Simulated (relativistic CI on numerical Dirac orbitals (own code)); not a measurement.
# Level scheme of Fl20+

Computed by Dirac-Coulomb-Breit CI, separate exchange-only KLI orbitals for each configuration, QED by a radiative potential, unscaled Slater integrals (own radial code, finite nucleus).

Configuration list (outside the closed core [Xe] 4f14 5d10 6p6): 5f⁸6s², 5f¹⁰, 5f⁹6s, 5f⁷6s²7s, 5f⁹7s, 5f⁶6s²7s², 5f⁸7s². Levels of other configurations are missing.

The lowest level is 5f⁸6s² ⁵G6, with 33 % of that term; Hund's rules for 5f⁸6s² give ⁷F with J = 6, of which the calculation keeps J, while another term leads.

```csv
No.,Configuration,Term,J,E (eV),%,Next component (%),Lifetime (s)
1,5f⁸6s²,⁵G,6,0.0000,33,24 ⁷F,
2,5f⁸6s²,⁵D,4,0.8105,25,25 ³F,5.42e+04
3,5f⁸6s²,³P,2,3.0979,25,20 ⁵D,1.12e+02
4,5f⁸6s²,⁷F,5,5.7413,46,27 ⁵G,2.69e-04
5,5f⁸6s²,³P,0,5.8685,36,31 ⁵D,2.21e+01
6,5f⁸6s²,⁷F,6,6.5032,34,19 ³K,1.90e-04
7,5f⁸6s²,⁷F,3,6.5463,33,25 ⁵D,2.21e-04
8,5f⁸6s²,⁵D,1,7.8450,37,35 ⁷F,2.95e-04
9,5f⁸6s²,⁵D,4,8.1813,23,23 ³H,1.98e-04
10,5f⁸6s²,³M,10,8.9328,39,35 ⁵L,
11,5f⁸6s²,³I,7,8.9873,26,22 ³K,4.60e-04
12,5f⁸6s²,³G,5,9.9049,18,17 ⁵H,2.71e-04
13,5f⁸6s²,³K,8,9.9439,33,20 ⁵I,1.62e-01
14,5f⁸6s²,³L,9,10.4480,26,25 ⁵K,5.11e-02
15,5f⁸6s²,³G,3,10.4892,19,19 ³F,3.54e-04
16,5f⁸6s²,³H,5,10.7358,23,22 ³G,2.12e-04
17,5f⁸6s²,³H,6,10.7813,28,18 ³I,3.79e-03
18,5f⁸6s²,³F,2,11.1675,38,28 ⁵G,4.18e-04
19,5f⁸6s²,³I,7,11.5839,29,21 ³K,3.72e-03
20,5f⁸6s²,⁵P,2,12.0961,19,16 ⁷F,3.27e-04
21,5f⁸6s²,⁷F,4,12.1603,26,22 ⁵G,2.04e-04
22,5f⁸6s²,⁵D,3,12.5290,30,16 ³F,5.22e-04
23,5f⁸6s²,⁵H,6,12.9162,22,20 ³H,5.66e-04
24,5f⁸6s²,³F,2,13.0282,17,17 ³D,2.13e-04
25,5f⁸6s²,³H,4,13.1428,35,19 ¹G,2.23e-03
26,5f⁸6s²,⁷F,4,13.2361,24,22 ⁵D,1.60e-04
27,5f⁸6s²,³K,8,13.4461,34,22 ⁵K,8.49e-03
28,5f⁸6s²,³H,5,13.7663,25,19 ³I,2.98e-04
29,5f⁸6s²,⁷F,0,14.1722,39,32 ³P,1.03e-04
30,5f⁸6s²,⁵F,1,14.3531,31,27 ³D,2.09e-04
```

Energies count from the lowest computed level; lifetimes are radiative, by E1, M1, E2, M2 decay to levels of this space only; some are left blank where a channel outside the calculation adds to the decay or the decay crosses a small, uncertain gap.

The mean weight of the leading LS term, summed over parents, in these 30 levels is 29 %, and that of the leading jj configuration (from the same eigenvectors) 80 %, so jj coupling describes them better and the LS labels are nominal.

At this charge energies of transitions that change n are usually good to better than 1 %, and those within a shell (Δn = 0) to a few per cent. Terms inside the open d or f shell come out 10 to 20 % too wide with unscaled integrals.

LS names give the leading component of a level, which can be under half, so a name can repeat, a term be missing and a line seem to break the LS rules.

Time and hardware: the calculation behind this took 1.5 s (wall time) on one thread (processor not recorded).
